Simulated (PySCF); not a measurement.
C₂H₉AlGe, SMILES [Al]([CH3])([GeH3])[CH3]. Atoms are numbered in the order given.

```xyz
13

Al     0.7933     0.7074     0.0906
Ge    -1.0566    -0.9438    -0.1396
H     -0.6325    -2.4130     0.1134
H     -2.2027    -0.6642     0.8706
H     -1.7312    -0.9230    -1.5358
C      0.6521     2.4709    -0.7602
H      1.5515     2.6880    -1.3644
H      0.6054     3.2608     0.0124
H     -0.2300     2.5875    -1.4092
C      2.3637     0.2227     1.1649
H      3.1147     1.0272     1.2278
H      2.8610    -0.6728     0.7504
H      2.0680    -0.0460     2.1951
```

The structure is a stationary point at B3LYP-D3(BJ)/def2-SVP.

Method: PySCF 2.14.0 with B3LYP-D3(BJ)/def2-SVP.

Frequencies are harmonic and unscaled.

A small imaginary wavenumber (i) marks a very flat motion, where grid noise or a shallow saddle decides the sign.

```tsv
mode	ν (cm⁻¹)	IR (km/mol)	Raman (Å⁴/amu)	depolarisation	moving atoms (share of kinetic energy)
1	24i	0.0	0.1	0.74	H 98 %
2	18i	0.0	0.3	0.75	H 95 %
3	32	0.0	0.1	0.75	H 97 %
4	106	3.5	1.7	0.75	C 41 %, H 29 %, Al 21 %, Ge 8 %
5	144	4.4	4.5	0.50	C 49 %, H 34 %, Ge 16 %
6	154	9.3	0.1	0.55	Al 49 %, H 36 %, C 14 %
7	295	7.5	17.4	0.09	Al 44 %, Ge 25 %, C 19 %, H 12 %
8	362	8.4	0.8	0.31	H 90 %
9	397	6.4	4.7	0.74	H 91 %
10	544	0.3	0.7	0.64	H 85 %, C 15 %
11	576	26.9	13.9	0.15	C 52 %, H 26 %, Al 21 %
12	620	2.7	4.7	0.41	H 67 %, C 28 %
13	658	39.9	2.1	0.75	H 70 %, C 19 %, Al 11 %
14	693	80.8	3.1	0.72	Al 42 %, C 30 %, H 28 %
15	737	281.4	1.6	0.44	H 67 %, C 21 %, Al 12 %
16	810	93.9	12.9	0.66	H 93 %
17	892	37.3	29.7	0.75	H 99 %
18	893	36.0	30.3	0.75	H 99 %
19	1213	29.1	0.8	0.10	H 79 %, C 21 %
20	1214	10.8	4.2	0.13	H 80 %, C 19 %
21	1420	0.4	12.6	0.75	H 96 %
22	1423	0.7	9.9	0.75	H 95 %
23	1425	3.0	10.8	0.75	H 95 %
24	1428	2.9	7.4	0.75	H 95 %
25	2070	120.2	234.7	0.19	H 99 %
26	2082	129.6	228.1	0.21	H 99 %
27	2087	150.3	179.9	0.59	H 99 %
28	3006	5.2	115.8	0.03	H 97 %
29	3008	4.1	184.4	0.00	H 97 %
30	3079	8.2	110.8	0.74	H 91 %, C 9 %
31	3083	6.5	83.3	0.75	H 91 %, C 9 %
32	3109	9.9	139.2	0.68	H 91 %, C 9 %
33	3116	7.5	93.2	0.75	H 91 %, C 9 %
```
